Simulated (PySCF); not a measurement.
Isomers of C5H9NO, one GFN2-xTB conformer each. Single-point energies are computed at PBE0/pcSseg-1 (PySCF, gas phase, no added dispersion term), electronic only.

| SMILES | GFN2-xTB relative energy (kcal/mol) |
| --- | --- |
| CN1CCCC1=O | 0.0 |
| C=CC(=O)CCN | 58.6 |
| CC(=O)C1CNC1 | 44.5 |
| CC(C)(C)N=C=O | 0.7 |
| CN(C)/C=C/C=O | 41.1 |
| O=C1CCCCN1 | 3.8 |

Conformers: `[CH3:1][N:2]1[CH2:3][CH2:4][CH2:5][C:6]1=[O:7]` with C1–N2–C3–C4 168°, N2–C3–C4–C5 25°, C3–C4–C5–C6 -24°, C4–C5–C6–O7 -166°; `[CH2:1]=[CH:2][C:3](=[O:4])[CH2:5][CH2:6][NH2:7]` with C1–C2–C3–O4 2°, C2–C3–C5–C6 -179°, C3–C5–C6–N7 180°, C5–C6–N7–H -60° and 60°; `[CH3:1][C:2](=[O:3])[CH:4]1[CH2:5][NH:6][CH2:7]1` with C1–C2–C4–C5 -179°, C2–C4–C5–N6 -126°, C4–C5–N6–C7 12°, C5–N6–C7–C4 -12°, C2–C4–C7–N6 129°; `[CH3:1][N:2]([CH3:3])/[CH:4]=[CH:5]/[CH:6]=[O:7]` with C4–C5–C6–O7 0°; `[O:1]=[C:2]1[CH2:3][CH2:4][CH2:5][CH2:6][NH:7]1` with O1–C2–C3–C4 161°, C2–C3–C4–C5 49°, C3–C4–C5–C6 -64°, C4–C5–C6–N7 51°.

Task: What does PBE0/pcSseg-1 give for the same structures?

Result: 
```json
{"SMILES": "O=C1CCCCN1", "PBE0/pcSseg-1 E (Eh)": "-325.53775", "PBE0/pcSseg-1 (kcal/mol)": "0.0", "GFN2-xTB (kcal/mol)": "3.8", "point group": "C1"}
{"SMILES": "CN1CCCC1=O", "PBE0/pcSseg-1 E (Eh)": "-325.53376", "PBE0/pcSseg-1 (kcal/mol)": "2.5", "GFN2-xTB (kcal/mol)": "0.0", "point group": "C1"}
{"SMILES": "CC(C)(C)N=C=O", "PBE0/pcSseg-1 E (Eh)": "-325.52190", "PBE0/pcSseg-1 (kcal/mol)": "9.9", "GFN2-xTB (kcal/mol)": "0.7", "point group": "Cs"}
{"SMILES": "CN(C)/C=C/C=O", "PBE0/pcSseg-1 E (Eh)": "-325.47976", "PBE0/pcSseg-1 (kcal/mol)": "36.4", "GFN2-xTB (kcal/mol)": "41.1", "point group": "–"}
{"SMILES": "C=CC(=O)CCN", "PBE0/pcSseg-1 E (Eh)": "-325.47444", "PBE0/pcSseg-1 (kcal/mol)": "39.7", "GFN2-xTB (kcal/mol)": "58.6", "point group": "near Cs"}
{"SMILES": "CC(=O)C1CNC1", "PBE0/pcSseg-1 E (Eh)": "-325.46773", "PBE0/pcSseg-1 (kcal/mol)": "43.9", "GFN2-xTB (kcal/mol)": "44.5", "point group": "C1"}
```

GFN2-xTB puts CN1CCCC1=O lowest instead; measured from each level's own lowest isomer, the values differ by up to 18.9 kcal/mol (C=CC(=O)CCN: 58.6 against 39.7). As drawn, the lowest has a C(=O)–N unit, which the highest lacks; the highest has a four-membered ring, which the lowest lacks.

Task: Which frontier levels, dipoles and rotational constants go with these structures?

Result: 
| SMILES | HOMO (eV, PBE0/pcSseg-1) | LUMO (eV) | dipole (D) | A, B, C (MHz) |
| --- | --- | --- | --- | --- |
| O=C1CCCCN1 | -6.98 | 0.72 | 4.27 | 4647, 2526, 1755 |
| CN1CCCC1=O | -6.89 | 1.04 | 4.03 | 3806, 3029, 1777 |
| CC(C)(C)N=C=O | -7.90 | 0.67 | 3.30 | 4566, 1604, 1603 |
| CN(C)/C=C/C=O | -6.09 | -0.71 | 5.93 | 6428, 1347, 1130 |
| C=CC(=O)CCN | -6.67 | -1.66 | 3.79 | 8453, 1208, 1077 |
| CC(=O)C1CNC1 | -6.50 | -0.43 | 2.08 | 5300, 1949, 1639 |

Task: As an exercise, what shares would exp(−E/RT) give at 1000 K from these electronic energies alone (no entropy, no degeneracies)?

Result: RT = 1.987 kcal/mol: O=C1CCCCN1 77.5 %, CN1CCCC1=O 22.0 %, CC(C)(C)N=C=O 0.5 %, CN(C)/C=C/C=O under 0.1 %, C=CC(=O)CCN under 0.1 %, CC(=O)C1CNC1 under 0.1 %.

Run times: 6 timed runs behind this (PBE0/pcSseg-1 NMR shielding; inputs of 16 atoms) took 15 to 34 s of wall time each (median 21 s), on one thread of Arm Neoverse V2 (where recorded). Some hosts were shared, so the times are rough.
